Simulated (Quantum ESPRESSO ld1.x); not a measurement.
The numbers below are computed, except where a source is named.
All-electron atom: Cs II in [Xe] (the NIST ground configuration).

Level of theory: scalar-relativistic Kohn-Sham, BLYP, spin-unpolarised, spherical densities, point nucleus (ld1.x of Quantum ESPRESSO 7.5).

Energy parts (eV):
part                     energy
total                 -211908.4
kinetic                223285.7
electron-nucleus      -512510.3
Hartree                 82556.7
exchange-correlation    -5240.5

Orbitals (lengths in bohr, moments of r in powers of bohr):
orbital  occ.  eigenvalue (eV)      <r^4>      <r^2>
1s          2       -35810.325  2.245e-06  0.0009249
2s          2        -5621.521  0.0003776    0.01483
2p          6        -5043.543  0.0002742    0.01177
3s          2        -1172.440    0.01585     0.1022
3p          6         -986.490    0.01660     0.1023
3d         10         -713.487    0.01418    0.08841
4s          2         -225.207     0.4343     0.5448
4p          6         -165.755     0.5848     0.6224
4d         10          -79.263      1.112     0.8159
4f          0           -0.924     104700      251.5
5s          2          -31.776      17.39      3.399
5p          6          -18.469      38.48      4.918
6s          0           -5.789      932.7      25.04

The highest occupied level is 5p at -18.469 eV. Summed over all electrons, <r^2> = 51.09 bohr^2, which gives a Langevin (diamagnetic) susceptibility term of -40.5 x 10^-6 cm^3/mol. The density falls to 0.001 e/bohr^3 at r = 4.05 bohr.

Run time: the run behind this needed 1.8 s (wall time) on one thread (processor not recorded).
